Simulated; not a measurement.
Species: neutral caesium. Configuration: [Xe] 6s1 (the NIST ground configuration).

Method: scalar-relativistic Kohn-Sham, exchange-only B88, spin-polarised, spherical densities, finite nucleus; open shells are filled with parallel spins first (spin-orbit coupling, left out, can overturn this in heavy ions); Fermi nuclear charge, rms radius 4.8041 fm; computed with a radial shooting solver on a logarithmic mesh with Libxc functionals.

Energy parts (eV):
part                  energy
total             -211828.39
kinetic            223244.42
electron-nucleus  -512719.55
Hartree             82813.31
exchange            -5166.57

Orbitals (lengths in bohr, moments of r in powers of bohr):
orbital	occ.	eigenvalue (eV)	<r>
1s up	1	-35800.70	0.02611
1s down	1	-35800.70	0.02611
2s up	1	-5614.796	0.1121
2s down	1	-5614.794	0.1121
2p up	3	-5037.239	0.09820
2p down	3	-5037.238	0.09820
3s up	1	-1166.035	0.2991
3s down	1	-1166.032	0.2991
3p up	3	-980.1645	0.2970
3p down	3	-980.1621	0.2970
3d up	5	-707.1538	0.2736
3d down	5	-707.1516	0.2736
4s up	1	-218.9205	0.6948
4s down	1	-218.9155	0.6948
4p up	3	-159.4937	0.7396
4p down	3	-159.4876	0.7396
4d up	5	-73.0075	0.8372
4d down	5	-72.9987	0.8372
5s up	1	-25.7012	1.744
5s down	1	-25.6762	1.741
5p up	3	-12.5433	2.109
5p down	3	-12.4572	2.089
6s up	1	-2.0265	5.792
6p up	0	-0.7229	8.251

The highest occupied level is 6s up at -2.027 eV. For comparison, the ionisation energy in NIST's Atomic Spectra Database is 3.894 eV (measured). In exact Kohn-Sham theory the highest level is minus the ionisation energy, but local and semilocal functionals leave it too shallow, through self-interaction and a potential that decays too fast; potentials with the right tail come closer. Summed over all electrons, <r^2> = 90.13 bohr^2, which gives a Langevin (diamagnetic) susceptibility term of -71.4 x 10^-6 cm^3/mol. The spin density at the nucleus is 6.842 e/bohr^3 (1s 0.033, 2s 0.006, 3s -0.003, 4s -0.008, 5s -0.214, 6s 7.027). Spin moment in Bohr magnetons: 1.

The calculation behind this needed 0.47 s on one thread (processor not recorded).
